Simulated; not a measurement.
Species: Mn V. Configuration: [Ar] 3d3.

Method: Dirac Kohn-Sham, LDA (Slater exchange, Perdew-Wang correlation), spin-unpolarised, spherical densities, finite nucleus; open shells are shared between the two j in proportion to 2j + 1; Fermi nuclear charge, rms radius 3.7057 fm; computed with a radial shooting solver on a logarithmic mesh with Libxc functionals.

Energy parts (eV):
| part | energy |
|---|---|
| total | -31352.287 |
| kinetic | 31743.140 |
| electron-nucleus | -73745.145 |
| Hartree | 11957.954 |
| exchange-correlation | -1308.237 |

Orbitals (lengths in bohr, moments of r in powers of bohr; r(max) is where P^2 peaks; r(90%) holds 90 % of the orbital's charge):
orbital  occ.  eigenvalue (eV)   r(max)      <r>  r(90%)  small-component weight
1s1/2       2        -6472.429  0.03994  0.06101   0.109                8.04e-03
2s1/2       2        -802.2368   0.2331   0.2799   0.434                1.46e-03
2p1/2       2        -696.6716   0.1867   0.2454   0.403                1.44e-03
2p3/2       4        -686.2743   0.1892   0.2484   0.407                1.42e-03
3s1/2       2        -142.0344   0.7305   0.8347    1.24                3.30e-04
3p1/2       2        -111.4841   0.7368   0.8663    1.32                2.97e-04
3p3/2       4        -110.1108   0.7435   0.8741    1.34                2.93e-04
3d3/2     1.2         -61.1035   0.7123   0.9646    1.58                2.13e-04
3d5/2     1.8         -60.9420   0.7142   0.9672    1.59                2.12e-04
4s1/2       0         -42.1167    1.953    2.130    3.06                7.70e-05
4p1/2       0         -34.3606    2.149    2.355    3.42                6.59e-05
4p3/2       0         -34.1351    2.163    2.370    3.44                6.54e-05
4d3/2       0         -22.8791    2.718    2.972    4.39                4.67e-05
4d5/2       0         -22.8525    2.723    2.975    4.39                4.67e-05
4f5/2       0         -15.2565    3.270    3.759    5.58                2.02e-05
4f7/2       0         -15.2558    3.270    3.759    5.58                2.02e-05

The highest occupied level is 3d5/2 at -60.942 eV. The density falls to 0.001 e/bohr^3 at r = 2.53 bohr. The electron density at the nucleus is 1.309e+04 e/bohr^3. Summed over all electrons, <r^2> = 11.02 bohr^2, which gives a Langevin (diamagnetic) susceptibility term of -8.73 x 10^-6 cm^3/mol. For comparison, the ionisation energy in NIST's Atomic Spectra Database is 72.4 eV (semi-empirical). In exact Kohn-Sham theory the highest level is minus the ionisation energy, but local and semilocal functionals leave it too shallow, through self-interaction and a potential that decays too fast; potentials with the right tail come closer.

Beside tabulated values, note that spin-unpolarised runs miss the spin-polarisation part of the exchange energy of open shells.

The calculation behind this took 0.13 s (wall time) on one thread (processor not recorded).
